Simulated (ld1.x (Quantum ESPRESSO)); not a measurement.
## Pseudopotential generation for Yb: RRKJ, PBE, fully relativistic.

ld1.x (Quantum ESPRESSO) 7.5 was run on this input:

```
&input
   title='Yb', zed=70., rel=2, dft='PBE', iswitch=3,
   config='[Xe] 4f14 5d0.5 6s1.5 6p0', rel_dist='average',
   nld=7, rlderiv=4.25, eminld=-6.0, emaxld=5.0, deld=0.02
 /
 &inputp
   pseudotype=2, tm=.false., lloc=-1, rcloc=0.90,
   nlcc=.true., rcore=0.90,
   file_pseudopw='Yb.UPF', file_wfcaegen='ae.wfc', file_wfcncgen='nc.wfc', file_beta='beta', file_chi='chi'
 /
4
5S  1  0   2.00   0.00  1.25  1.25  0.0
5P  2  1   6.00   0.00  2.15  2.15  0.0
5D  3  2   0.50   0.00  3.90  3.90  0.0
4F  4  3  14.00   0.00  1.15  1.15  0.0
 &test
   configts(1)='4f14 5s2 5p6 5d0.5 6s1.5 6p0'
 /
```

Command:

```bash
ld1.x < Yb.in > Yb.out
```

Output (shortened: banner, matrices, multipoles, cross overlaps and the repeated all-electron block are left out):

```
[... start of the log left out ...]
      Local pseudo, rcloc= 0.906 Estimated cut-off energy=    30.32 Ry

      Computing core charge for nlcc:

       r > 0.91 : true rho core
       r < 0.91 : rho core = a sin(br)/r    a=  17.37  b=   3.03

      Integrated core pseudo-charge :   7.89

     Fully relativistic calculation: |psi|^2

     Wfc 5S LC norm =  0.99967770 SC norm =  0.00032230 missing  0.00000000

     Wfc 5P LC norm =  0.99975034 SC norm =  0.00024966 missing  0.00000000

     Wfc 5P LC norm =  0.99978838 SC norm =  0.00021161 missing  0.00000001

     Wfc 5D LC norm =  0.99996062 SC norm =  0.00003933 missing  0.00000005

     Wfc 5D LC norm =  0.99996678 SC norm =  0.00003143 missing  0.00000179

     Wfc 4F LC norm =  0.99929247 SC norm =  0.00070753 missing  0.00000000

     Wfc 4F LC norm =  0.99931513 SC norm =  0.00068485 missing  0.00000002
     Message from routine compute phi:
     negative determinant

      ld=  -0.692964 f2ae -2.261921 faenor  0.584291
           0        1270        1269   99.634128144368987

 %%%%%%%%%%%%%%%%%%%%%%%%%%%%%%%%%%%%%%%%%%%%%%%%%%%%%%%%%%%%%%%%%%%%%%%%%%%%%%
     Error in routine compute_chi (1):
     n is too large
 %%%%%%%%%%%%%%%%%%%%%%%%%%%%%%%%%%%%%%%%%%%%%%%%%%%%%%%%%%%%%%%%%%%%%%%%%%%%%%

     stopping ...
```

The run stopped because the Bessel-function wave could not be built (negative determinant in compute_phi), and the routine for χ then failed on it.

The run took about 0.4 s on one core of a shared server CPU.
